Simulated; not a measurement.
Q: Species: the thorium ion Th+. Configuration: [Rn] 7s2 6d(up 0.5, down 0.5) (fractional occupations, a model configuration). Method: scalar-relativistic Kohn-Sham, PBE, spin-polarised, spherical densities, point nucleus; computed with a radial shooting solver on a logarithmic mesh with Libxc functionals. Some entries of the table are withheld. Estimate them.

orbital  occ.  eigenvalue (hartree)  <r^2> (bohr^2)
1s          2             -4045.050       0.0002779
2s          2             -750.3066        0.004166
2p          6             -627.5907        0.003689
3s          2             -188.2594         0.02669
3p          6             -154.0148         0.02843
3d         10                   (1)         0.02364
4s          2             -47.54321          0.1240
4p          6             -36.35272          0.1442
4d         10             -24.77669          0.1581
4f         14             -12.38332          0.1610
5s          2             -10.68695          0.5430
5p          6              -7.28003          0.6909
5d         10              -3.61707          0.9790
6s          2              -1.96001             (2)
6p          6              -1.12469           3.889
7s          2                   (3)           15.39
6d          1              -0.34992           9.334

A: 
(1) 3d eigenvalue (hartree): -123.3917
(2) 6s <r^2> (bohr^2): 2.612
(3) 7s eigenvalue (hartree): -0.37088

Timing: the calculation behind this took 0.4 s of wall time on one thread (processor not recorded).
